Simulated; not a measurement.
Q: All-electron atom: Md V in [Rn] 5f11. Calculated with a radial shooting solver on a logarithmic mesh with Libxc functionals: scalar-relativistic Kohn-Sham, LDA (Slater exchange, VWN5 correlation), spin-polarised, spherical densities, point nucleus; open shells are filled with parallel spins first (spin-orbit coupling, left out, can overturn this in heavy ions). Some entries of the table are withheld. Estimate them.

orbital  occ.  eigenvalue (eV)  <r> (bohr)
1s down     1        -146635.5     0.01177
1s up       1        -146635.5     0.01177
2s up       1        -28490.83     0.04941
2s down     1        -28490.80     0.04941
2p up       3        -22739.94     0.04752
2p down     3        -22739.91     0.04752
3s up       1        -7435.481      0.1279
3s down     1        -7435.009      0.1279
3p up       3        -5875.029      0.1347
3p down     3        -5874.529      0.1347
3d up       5        -4726.565      0.1231
3d down     5        -4726.154      0.1231
4s up       1        -2027.448      0.2745
4s down     1        -2027.099      0.2745
4p up       3        -1520.598      0.3005
4p down     3        -1520.274      0.3005
4d up       5        -1083.336      0.3104
4d down     5        -1082.978      0.3103
4f up       7        -643.7168      0.2996
4f down     7        -643.2225      0.2995
5s up       1        -506.5315      0.5547
5s down     1        -505.1169      0.5542
5p up       3        -343.0062      0.6311
5p down     3        -341.2847      0.6306
5d up       5        -192.0138      0.7262
5d down     5        -190.1087      0.7258
6s up       1              (1)         (2)
6s down     1              (3)         (4)
6p up       3         -69.4489       1.479
6p down     3         -68.3727       1.489
5f up       7         -53.8735         (5)
5f down     4         -52.0747         (6)

A: 
(1) 6s up eigenvalue (eV): -109.2723
(2) 6s up <r> (bohr): 1.195
(3) 6s down eigenvalue (eV): -107.7384
(4) 6s down <r> (bohr): 1.200
(5) 5f up <r> (bohr): 0.9948
(6) 5f down <r> (bohr): 1.002

Timing: the run behind this needed 0.48 s on one thread (processor not recorded).
